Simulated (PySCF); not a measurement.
H3NSZn (SMILES [NH2][Zn][SH]), singlet, geometry from GFN2-xTB (such geometries of metal compounds can be far from the true shape).

Here is a job for PySCF.
```python
from pyscf import gto, scf, mcscf, mp
import numpy

mol = gto.M(
    atom='''
Zn   -0.14342100    0.08704527   -0.39540710
N    -0.17542250    1.67194577   -1.34182713
H    -1.08555098    2.05340967   -1.56452657
H     0.35542999    1.70548826   -2.20225498
S     0.39242541   -0.99210269    1.49202678
H    -0.01809800   -2.20023359    1.14935591
''',
    basis='sto-3g',
    verbose=4,
)

mf = scf.RHF(mol)
mf.kernel()
mc = mcscf.CASSCF(mf, 5, 4)
mc.fix_spin_(ss=0.0)
noons, natorbs = mcscf.addons.make_natural_orbitals(mp.MP2(mf).run())
mc.kernel(natorbs)
occ = numpy.linalg.eigvalsh(mc.fcisolver.make_rdm1(mc.ci, mc.ncas, mc.nelecas))[::-1]
ss = mc.fcisolver.spin_square(mc.ci, mc.ncas, mc.nelecas)[0]
print('natural occupations', occ.round(4), ' <S^2>', round(ss, 4))
```

The CASSCF step converges on a strongly open-shell singlet (natural occupations 1.44, 1.02, 0.98, 0.56 and 0.00), not on the closed-shell state expected of a Zn(II) compound, so its total energy in this minimal basis doesn't describe the molecule's normal ground state.

What does this run give for the number of basis functions, SCF-reference HOMO energy, nuclear repulsion energy, CASSCF total energy, SCF-reference Mulliken (on the basis functions themselves) charges in atom order?


```json
{
 "number_of_basis_functions": "35",
 "SCF-reference HOMO energy": "-4.24 eV",
 "nuclear_repulsion_energy": "226.0530 Eh",
 "total_energy": "-2206.0975 Eh",
 "SCF-reference Mulliken (on the basis functions themselves) charges in atom order": "Zn1 0.55, N2 -0.62, H3 0.13, H4 0.13, S5 -0.16, H6 -0.04"
}
```
